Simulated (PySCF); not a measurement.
Point-charge models of `[Cl][In]([Cl])([Cl])<-[n]1ccccc1` (In(py)Cl3) against its computed dipole.

Coordinates (PBE0-D3(BJ)/def2-SVP, Å) and charges (e) from the PBE0/pcSseg-1 (def2-TZVP on In) density (PySCF):

```
atom       x       y       z  Mulliken  ESP-fitted
 In1   0.108   0.123  -2.727   +0.9343     +0.6284
  N2   0.057  -0.035  -0.469   -0.7007     -0.3905
  C3   1.037   0.504   0.263   +0.2490     +0.2863
  C4   0.985   0.508   1.651   -0.1665     -0.3071
  C5  -0.116  -0.070   2.280   +0.0131     +0.0738
  C6  -1.123  -0.640   1.504   -0.1653     -0.3229
  C7  -0.998  -0.606   0.122   +0.2474     +0.2978
  H8   1.879   0.925  -0.295   +0.1607     +0.0744
  H9   1.799   0.955   2.223   +0.1289     +0.1848
 H10  -0.187  -0.079   3.370   +0.1285     +0.1355
 H11  -1.997  -1.110   1.958   +0.1290     +0.1904
 H12  -1.741  -1.054  -0.546   +0.1629     +0.0735
Cl13   2.441   0.278  -3.005   -0.3767     -0.3028
Cl14  -1.102   2.089  -3.128   -0.3656     -0.3142
Cl15  -1.077  -1.864  -3.157   -0.3790     -0.3074
```

Problem. Form Σ q r in debye for every column and set it beside the full dipole.

Solution. The full density gives (-0.14, -0.54, 8.56) D, 8.57 D in size; dipole vectors point from the negative to the positive end.

```
    scheme     μx     μy    μz  size (D)  share of the full size (%)  angle to the full dipole (°)
  Mulliken  -0.23  -0.38  8.12      8.14                          95                             1
ESP-fitted  -0.13  -0.58  8.64      8.66                         101                             0
```

Problem. Which set comes closest?

Solution. Length of the difference vector: ESP-fitted 0.09 D, Mulliken 0.47 D. Closest: ESP-fitted. The schemes that divide the density aren't constrained to reproduce the dipole.

Problem. With the origin at the mean of the coordinates, (-0.002, -0.005, 0.003) Å, which are the largest single terms, by size, of the ESP-fitted dipole along the direction of the full one?

Solution. In1 -8.25, Cl14 +4.89, Cl15 +4.46, Cl13 +4.45, C6 -2.41 D; all 15 atoms together +8.66 D. The single terms depend on the origin, their sum doesn't.

Problem. Give the size of the full dipole in other units.

Solution. 8.57 D = 3.373 au = 1.785 e·Å = 28.60 × 10⁻³⁰ C·m.

Geometry: PBE0-D3(BJ)/def2-SVP, one conformer, isolated molecule. Atoms past krypton carry effective core potentials; spin–orbit coupling is left out.

Timing: the PBE0/pcSseg-1 In:def2-TZVP NMR shielding run behind this (15 atoms in its input) took 81 s of wall time on one thread of Arm Neoverse V2, with a peak memory of 1.5 GiB. The host was shared with other jobs, which can slow a run.
